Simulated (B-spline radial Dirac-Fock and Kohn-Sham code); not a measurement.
## X-ray form factors of americium in several charge states

Level of theory: Dirac-Fock orbitals of the configuration average with a finite nucleus; an atomic code on a B-spline grid.

Configurations: Am⁸⁴⁺ [Ne] 3s1; Am⁸⁸⁺ [He] 2s2 2p3; Am⁹¹⁺ [He] 2s2; Am⁹²⁺ [He] 2s1; Am⁹³⁺ 1s2; Am⁹⁴⁺ 1s1. The first column is f₀ of Am⁸⁴⁺, the others are differences from it.

| s (Å⁻¹) | Am⁸⁴⁺ | Δ Am⁸⁸⁺ | Δ Am⁹¹⁺ | Δ Am⁹²⁺ | Δ Am⁹³⁺ | Δ Am⁹⁴⁺ |
| --- | --- | --- | --- | --- | --- | --- |
| 0 | 11.000 | -4.000 | -7.000 | -8.000 | -9.000 | -10.000 |
| 0.05 | 10.999 | -3.999 | -6.999 | -7.999 | -8.999 | -9.999 |
| 0.1 | 10.997 | -3.998 | -6.997 | -7.997 | -8.997 | -9.997 |
| 0.15 | 10.993 | -3.995 | -6.994 | -7.993 | -8.993 | -9.993 |
| 0.2 | 10.987 | -3.991 | -6.989 | -7.988 | -8.987 | -9.987 |
| 0.25 | 10.979 | -3.987 | -6.983 | -7.981 | -8.980 | -9.979 |
| 0.3 | 10.970 | -3.981 | -6.975 | -7.973 | -8.971 | -9.970 |
| 0.35 | 10.960 | -3.974 | -6.966 | -7.963 | -8.960 | -9.960 |
| 0.4 | 10.947 | -3.966 | -6.955 | -7.952 | -8.948 | -9.948 |
| 0.45 | 10.933 | -3.957 | -6.944 | -7.939 | -8.934 | -9.934 |
| 0.5 | 10.918 | -3.947 | -6.931 | -7.925 | -8.919 | -9.918 |
| 0.6 | 10.882 | -3.924 | -6.901 | -7.892 | -8.883 | -9.883 |
| 0.7 | 10.840 | -3.898 | -6.865 | -7.854 | -8.842 | -9.841 |
| 0.8 | 10.793 | -3.867 | -6.825 | -7.810 | -8.795 | -9.794 |
| 0.9 | 10.739 | -3.833 | -6.780 | -7.761 | -8.742 | -9.740 |
| 1 | 10.680 | -3.796 | -6.731 | -7.707 | -8.683 | -9.682 |
| 1.1 | 10.615 | -3.755 | -6.677 | -7.648 | -8.620 | -9.617 |
| 1.2 | 10.546 | -3.712 | -6.619 | -7.584 | -8.551 | -9.548 |
| 1.4 | 10.392 | -3.617 | -6.491 | -7.445 | -8.399 | -9.396 |
| 1.6 | 10.222 | -3.513 | -6.349 | -7.290 | -8.231 | -9.226 |

Values without a named source are computed, but for edge energies of neutral atoms, which are taken from tables.
